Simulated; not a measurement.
Input (PBE/def2-TZVP):

Input:
```yaml
crystal:
  periodic: [false, false, false]
  atoms:
    - {symbol: Ge, position_ang: [-0.00295088, -0.00102521, 0.06606827]}
    - {symbol: H, position_ang: [0.03968345, -1.12074649, -1.07507425]}
    - {symbol: H, position_ang: [0.05474478, 1.15355319, -1.03911028]}
basis:
  gaussian:
    orbitals: def2-TZVP
hamiltonian:
  xc: {name: PBE}
relax: {f_tol: 0.003, max_steps: 100}
```

Output:

```
Functional definition: PBE
integrals: 0.01 GiB planned
446 factors; their error is unknown
mean field: 0.10 GiB planned
mean field evaluation 1: about -56539.5158 eV, gradient 2.3e1 eV
mean field evaluation 2: about -56539.4675 eV, gradient 2.7e1 eV
mean field evaluation 4: about -56540.4238 eV, gradient 6.2e-1 eV
mean field evaluation 8: about -56540.4139 eV, gradient 3.0e-2 eV
mean field -56540.41389937 eV, -2077.8218863328 hartree, gradient 8.1e-6 eV, S^2 0.000000; 0 other end points of the search recorded, 0 dependent functions left out
the calculation of the forces begins
reference -56540.41392442 eV, -2077.8218872534 hartree; 17, 17 occupied and 43, 43 virtual orbitals, 446 factors
relax step   1: F+E_penalty+E_count = -56540.41389937 eV  Δ(F+E_penalty+E_count) = +0.000e0 eV  max|allowed force component| = 2.296e-1 eV/Å  Δτ_max = 0.0000 Å  (22 SCF iters, accepted)
these checks for a lower state are left out or cut short: starts, cluster_reference, orbital_swaps, neighbouring_geometries, increment
integrals: 0.01 GiB planned
446 factors; their error is unknown
mean field: 0.10 GiB planned
mean field evaluation 16: about -56540.4267 eV, gradient 8.3e-4 eV
mean field -56540.41533270 eV, -2077.8219390068 hartree, gradient 1.1e-5 eV, S^2 0.000000; 0 other end points of the search recorded, 0 dependent functions left out
the calculation of the forces begins
reference -56540.41535777 eV, -2077.8219399281 hartree; 17, 17 occupied and 43, 43 virtual orbitals, 446 factors
relax step   2: F+E_penalty+E_count = -56540.41533270 eV  Δ(F+E_penalty+E_count) = -1.433e-3 eV  max|allowed force component| = 3.700e-2 eV/Å  Δτ_max = 0.0138 Å  (23 SCF iters, accepted)
these checks for a lower state are left out or cut short: starts, cluster_reference, orbital_swaps, neighbouring_geometries, increment
integrals: 0.01 GiB planned
446 factors; their error is unknown
mean field: 0.10 GiB planned
mean field -56540.41564224 eV, -2077.8219503821 hartree, gradient 1.1e-5 eV, S^2 0.000000; 0 other end points of the search recorded, 0 dependent functions left out
the calculation of the forces begins
reference -56540.41566731 eV, -2077.8219513034 hartree; 17, 17 occupied and 43, 43 virtual orbitals, 446 factors
relax step   3: F+E_penalty+E_count = -56540.41564224 eV  Δ(F+E_penalty+E_count) = -3.095e-4 eV  max|allowed force component| = 4.873e-3 eV/Å  Δτ_max = 0.0089 Å  (24 SCF iters, accepted)
these checks for a lower state are left out or cut short: starts, cluster_reference, orbital_swaps, neighbouring_geometries, increment
integrals: 0.01 GiB planned
446 factors; their error is unknown
mean field: 0.10 GiB planned
mean field -56540.41564571 eV, -2077.8219505096 hartree, gradient 1.9e-5 eV, S^2 0.000000; 0 other end points of the search recorded, 0 dependent functions left out
the calculation of the forces begins
reference -56540.41567078 eV, -2077.8219514310 hartree; 17, 17 occupied and 43, 43 virtual orbitals, 446 factors
relax step   4: F+E_penalty+E_count = -56540.41564571 eV  Δ(F+E_penalty+E_count) = -3.470e-6 eV  max|allowed force component| = 9.390e-6 eV/Å  Δτ_max = 0.0008 Å  (16 SCF iters, accepted)
integrals: 0.01 GiB planned
446 factors; their error is unknown
mean field: 0.10 GiB planned
mean field evaluation 32: about -56540.4271 eV, gradient 2.4e-2 eV
mean field -56540.41564571 eV, -2077.8219505096 hartree, gradient 1.9e-5 eV, S^2 0.000000; 1 other end points of the search recorded, 0 dependent functions left out
the calculation of the forces begins
reference -56540.41567078 eV, -2077.8219514310 hartree; 17, 17 occupied and 43, 43 virtual orbitals, 446 factors
Total energy: -56540.41567078 eV, -2077.8219514310 hartree
Atom 0 at    -0.003400    -0.001181     0.076135 Å, force    -0.000000    -0.000000     0.000009 eV/Å
Atom 1 at     0.039907    -1.120902    -1.080111 Å, force     0.000000     0.000005    -0.000005 eV/Å
Atom 2 at     0.054971     1.153865    -1.044140 Å, force     0.000000    -0.000005    -0.000005 eV/Å
Dipole moment:    -0.002610    -0.000907     0.058441 e Å
```
